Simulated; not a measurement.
Program: an electronic-structure code. Geometries: PBE0-D4/def2-TZVP. ΔE: electronic, gas phase. CBS: MP2 limit from def2 TZ/QZ plus the TZ coupled-cluster correction, frozen cores. Functionals use def2-TZVPP. B3LYP here is the variant with VWN-RPA as its local correlation; programs differ in this. HSE06 is defined as in plane-wave codes. One conformer a species, not always the lowest.

Reaction (isomerisation): `CC(=O)[SiH2][SiH3]` → `COC1[SiH2][SiH2]1`

```
             level  ΔE (kJ/mol)  difference from CCSD(T)/CBS
       LDA (SPW92)        111.3                        -36.5
            PBE-D4        141.3                         -6.5
           BLYP-D4        161.7                         13.9
         r2SCAN-D4        144.7                         -3.1
            B97M-V        144.3                         -3.5
           PBE0-D4        138.1                         -9.7
          B3LYP-D4        156.8                          9.0
        r2SCANh-D4        142.9                         -4.9
        r2SCAN0-D4        140.3                         -7.5
          HSE06-D4        137.9                         -9.9
          BHLYP-D4        156.1                          8.3
      CAM-B3LYP-D4        152.7                          4.9
           ωB97M-V        144.6                         -3.2
            B2PLYP        156.4                          8.6
          PBE-QIDH        139.5                         -8.3
               PBE        142.4                         -5.4
            revPBE        153.3                          5.5
              BLYP        164.8                         17.0
            r2SCAN        144.8                         -3.0
             B3LYP        158.7                         10.9
           r2SCANh        143.0                         -4.8
           r2SCAN0        140.4                         -7.4
             HSE06        138.5                         -9.3
             BHLYP        157.3                          9.5
         CAM-B3LYP        153.4                          5.6
RPA@PBE/def2-TZVPP        151.5                          3.7
       HF/def2-SVP        178.9                         31.1
      MP2/def2-SVP        161.1                         13.3
     CCSD/def2-SVP        163.2                         15.4
  CCSD(T)/def2-SVP        163.3                         15.5
     HF/def2-TZVPP        182.6                         34.8
    MP2/def2-TZVPP        146.0                         -1.8
SCS-MP2/def2-TZVPP        155.6                          7.8
   CCSD/def2-TZVPP        153.4                          5.6
CCSD(T)/def2-TZVPP        151.1                          3.3
     HF/def2-QZVPP        182.9                         35.1
    MP2/def2-QZVPP        144.2                         -3.6
      HF/CBS(def2)        182.9                         35.1
     MP2/CBS(def2)        142.7                         -5.1
    CCSD/CBS(def2)        150.1                          2.3
       CCSD(T)/CBS        147.8                            0
```

Largest T1 diagnostic among the species: 0.015.

From r2SCAN to r2SCAN0 (25 % exact exchange), in def2-TZVPP and without D4, ΔE moves by −4.4 kJ/mol. In def2-TZVPP, CCSD(T) changes the Hartree–Fock value by −31.5 kJ/mol (the triples alone add −2.3 kJ/mol) and MP2 changes it by −36.6 kJ/mol.

CCSD(T)/CBS has its own doubt, a few kJ/mol and more with outer-core shells, so smaller differences from it don't rank the levels.

Wall-clock times of runs on species here (13 atoms): BLYP-D4/def2-TZVPP single point (2 runs), 2.1 to 2.4 s each; BHLYP-D4/def2-TZVPP single point (2 runs), 3.2 to 3.9 s each; r2SCANh-D4/def2-TZVPP single point (2 runs), 4.8 to 4.9 s each; B3LYP-D4/def2-TZVPP single point (2 runs), 4.9 to 6 s each; MP2/def2-QZVPP single point (2 runs), 24 to 27 s each; CCSD(T)/def2-TZVPP single point (2 runs), 3.2 to 3.6 min each. They ran on 4 threads of Arm Neoverse V2 or Intel Xeon 6975P-C. The hosts were shared, and the program was a development build.
